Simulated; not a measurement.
Cu(SPMe3)Me (C4H12CuPS), 19 atoms. Hardware: 4 threads of Arm Neoverse V1 on a shared host.

Correlated methods freeze 23 core orbitals.

(1) How many basis functions does each of these runs have, and roughly what does it cost? r2SCAN-D4/def2-TZVP, charge 0 singlet, energy, from earlier orbitals; PBE-QIDH/def2-TZVP, charge 0 singlet, energy, from earlier orbitals; PBE0-D4/def2-SVP, charge 0 singlet, energy, from earlier orbitals; PBE-D4/def2-SVP, charge 0 singlet, energy, from earlier orbitals; MP2/def2-TZVP, charge 0 singlet, energy, from earlier orbitals; RPA@PBE/def2-TZVP, charge 0 singlet, energy, from earlier orbitals; BLYP-D4/def2-TZVP, charge 0 singlet, energy, from earlier orbitals; LDA (SPW92)/def2-TZVP, charge 0 singlet, energy, from earlier orbitals; PBE0-D4/def2-TZVP, charge 0 singlet, energy, from earlier orbitals; r2SCAN-D4/def2-SVP, charge 0 singlet, relaxation, 8 steps; PBE-D4/def2-TZVP, charge 0 singlet, energy and forces, from earlier orbitals.

## Answers

(1) Other jobs shared the machine, so times can vary by a factor of up to 3. A dash marks memory too small to be measured apart from the calling script's.

```csv
run,functions,fitting or Cholesky vectors,wall time,peak host memory (GiB)
"PBE-D4/def2-SVP, charge 0 singlet, energy, from earlier orbitals",183,2124,3.4 s,–
"LDA (SPW92)/def2-TZVP, charge 0 singlet, energy, from earlier orbitals",315,2232,3.5 s,0.63
"PBE0-D4/def2-SVP, charge 0 singlet, energy, from earlier orbitals",183,1876,4.8 s,0.56
"BLYP-D4/def2-TZVP, charge 0 singlet, energy, from earlier orbitals",315,2232,7 s,0.64
"PBE-D4/def2-TZVP, charge 0 singlet, energy and forces, from earlier orbitals",315,2232,7.5 s,0.64
"r2SCAN-D4/def2-TZVP, charge 0 singlet, energy, from earlier orbitals",315,2232,13 s,0.69
"MP2/def2-TZVP, charge 0 singlet, energy, from earlier orbitals",315,2287,13 s,1.2
"PBE0-D4/def2-TZVP, charge 0 singlet, energy, from earlier orbitals",315,2343,13 s,1.3
"RPA@PBE/def2-TZVP, charge 0 singlet, energy, from earlier orbitals",315,2287,18 s,1.1
"PBE-QIDH/def2-TZVP, charge 0 singlet, energy, from earlier orbitals",315,2287,20 s,1.3
"r2SCAN-D4/def2-SVP, charge 0 singlet, relaxation, 8 steps",183,2124,40 s,–
```
